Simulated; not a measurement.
trans-Cu(MeOH)2(tfac)2 (C12H16CuF6O6). Total charge 0; doublet. Geometry r2SCAN-D4/def2-SVP.

```
atom   x (Å)   y (Å)   z (Å)
  C1   1.437   2.382   1.145
  C2  -1.218  -1.595  -2.718
  C3  -2.282  -0.420   2.030
  C4  -3.654   0.033   2.453
  C5  -1.516  -1.221   2.912
  C6  -0.255  -1.719   2.579
  C7   0.502  -2.564   3.612
  C8   2.150   0.012  -1.699
  C9   3.525  -0.441  -2.119
 C10   1.507   1.043  -2.433
 C11   0.241   1.525  -2.095
 C12  -0.378   2.637  -2.953
Cu13  -0.106  -0.281   0.119
 F14  -0.191  -2.764   4.744
 F15   1.648  -1.943   3.942
 F16   0.816  -3.761   3.107
 F17   0.430   3.061  -3.936
 F18  -0.684   3.694  -2.190
 F19  -1.513   2.197  -3.521
 O20   0.905   1.172   1.654
 O21  -1.379  -1.630  -1.312
 O22  -1.906  -0.041   0.884
 O23   0.408  -1.562   1.515
 O24   1.662  -0.568  -0.689
 O25  -0.522   1.164  -1.157
 H26   1.632   0.577   1.892
 H27   1.945   2.971   1.930
 H28   0.591   2.969   0.759
 H29   2.142   2.213   0.311
 H30  -2.173  -1.127  -1.073
 H31  -1.971  -2.221  -3.232
 H32  -0.222  -2.004  -2.944
 H33  -1.275  -0.569  -3.123
 H34  -3.950  -0.359   3.434
 H35  -4.389  -0.276   1.694
 H36  -3.671   1.135   2.477
 H37  -1.931  -1.473   3.887
 H38   3.873   0.047  -3.039
 H39   3.517  -1.535  -2.255
 H40   4.236  -0.233  -1.303
 H41   2.018   1.477  -3.291
```

Single mean-field runs in def2-SVP, def2-TZVP are fitted with def2-universal-jkfit. At HF/STO-3G the charge 0 doublet is spin-contaminated (final ⟨S²⟩ up to 2.03, 0.75 for a pure state).

Estimate the α-spin orbital energies around the gap (eV) with HF/STO-3G, PBE-D4/def2-SVP, PBE-D4/def2-TZVP, PBE0-D4/def2-SVP, PBE0-D4/def2-TZVP.


```csv
orbital,HF/STO-3G,PBE-D4/def2-SVP,PBE-D4/def2-TZVP,PBE0-D4/def2-SVP,PBE0-D4/def2-TZVP
HOMO−13,-11.75,-8.14,-8.36,-10.48,-10.54
HOMO−12,-11.72,-8.05,-8.27,-10.32,-10.40
HOMO−11,-11.53,-7.79,-8.01,-10.19,-10.21
HOMO−10,-11.31,-7.23,-7.46,-9.87,-10.00
HOMO−9,-11.29,-7.05,-7.29,-9.75,-9.79
HOMO−8,-11.13,-6.96,-7.18,-9.60,-9.71
HOMO−7,-10.56,-6.65,-6.86,-9.06,-9.19
HOMO−6,-10.30,-6.63,-6.82,-8.87,-9.01
HOMO−5,-9.49,-6.50,-6.71,-8.50,-8.65
HOMO−4,-8.47,-6.36,-6.58,-8.07,-8.19
HOMO−3,-8.24,-5.85,-6.05,-7.70,-7.82
HOMO−2,-7.80,-5.57,-5.77,-7.17,-7.23
HOMO−1,-6.10,-5.21,-5.43,-7.09,-7.20
HOMO,-5.91,-4.94,-5.10,-6.88,-7.00
LUMO,4.37,-2.52,-2.76,-1.77,-1.93
LUMO+1,8.17,-2.42,-2.65,-1.61,-1.77
LUMO+2,8.73,0.11,-0.36,0.91,0.43
LUMO+3,10.09,0.47,0.09,1.52,1.03
LUMO+4,10.24,0.76,0.37,1.86,1.24
LUMO+5,13.01,1.02,0.49,1.97,1.62
β HOMO,-2.59,-4.89,-5.09,-6.82,-6.94
β LUMO,4.38,-3.89,-4.03,-2.46,-2.39
```

Cost: 5 timed runs behind this (inputs of 41 atoms) took 4.2 to 15 s of wall time each (median 8.5 s), on one NVIDIA H100 GPU, with 2 threads of AMD EPYC 7R13. For example: PBE-D4/def2-SVP single point, 7.5 s; PBE0-D4/def2-SVP single point, 8.5 s; PBE0-D4/def2-TZVP single point, 13 s; PBE-D4/def2-TZVP single point, 15 s. Launch command: `dft run in.yaml --threads 2 --pin off --events-out ev --progress --plain --max-ram 32768MiB --backend cuda --devices 0, --max-vram 18GiB`. This isn't a like-for-like benchmark. The hosts and some GPUs were shared with other jobs. The program was a development build.
